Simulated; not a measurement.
Values are calculated unless marked as measured or tabulated.
Task: Ionisation of Hs2+, [Rn] 5f14 6d5 7s1, to Hs3+, [Rn] 5f14 6d4 7s1, under several functionals. Dirac Kohn-Sham, spin-unpolarised, spherical densities, finite nucleus; open shells fill j = l - 1/2 first; a radial shooting solver on a logarithmic mesh with Libxc functionals. The NIST Atomic Spectra Database gives 29.3 eV (semi-empirical). Rank these functionals by the error of their Delta-SCF ionisation energy: LDA (Slater exchange, Perdew-Wang correlation); AM05; exchange-only LDA; RPBE; exchange-only B88.

Result: From best to worst: LDA (Slater exchange, Perdew-Wang correlation) 27.311 eV (-1.989); AM05 27.024 eV (-2.276); RPBE 26.874 eV (-2.426); exchange-only B88 25.893 eV (-3.407); exchange-only LDA 25.874 eV (-3.426). Spin polarisation and multiplet splitting are left out, so open shells lie too high by an amount that depends on their filling.

Beside tabulated values, note that spin-unpolarised runs miss the spin-polarisation part of the exchange energy of open shells.

Cost: 10 timed runs behind this took 0.21 to 0.23 s of wall time each (median 0.22 s), on one thread (processor not recorded).
